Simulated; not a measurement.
Exchange energies: the exact (Fock) value of the Kohn-Sham orbitals and density-functional approximations, in hartree. Species: Og [Rn] 5f14 6d10 7s2 7p6; Bi [Hg] 6p3; Cd36+ [Ne] 3s2; Ir4+ [Xe] 4f14 5d5. Calculated with a radial shooting solver on a logarithmic mesh with Libxc functionals: non-relativistic Kohn-Sham, exchange-only LDA, spin-polarised, spherical densities, point nucleus. Every spin shell is full or empty, so the densities are truly spherical. Functionals are evaluated on that one density, not self-consistently.

functional        Og        Bi     Cd36+      Ir4+
exact       -645.552  -365.945  -83.0583  -322.494
LDA          -624.79   -352.23   -76.719   -310.14
B88          -645.64   -366.13   -83.037   -322.87
PBE          -643.26   -364.65   -82.573   -321.53
revPBE       -643.65   -364.95   -82.906   -321.83
PW86         -642.08   -364.42   -83.336   -321.44
AM05         -625.65   -352.92   -77.510   -310.82
SOGGA        -635.41   -359.40   -80.213   -316.73
APBE         -646.45   -366.77   -83.472   -323.46
TPSS         -642.08   -364.30   -83.110   -321.30
revTPSS      -639.76   -362.61   -82.463   -319.73
r2SCAN       -643.62   -365.23   -82.915   -322.06

Cost: 4 timed runs behind this took 0.08 to 0.33 s of wall time each, on one thread (processor not recorded).
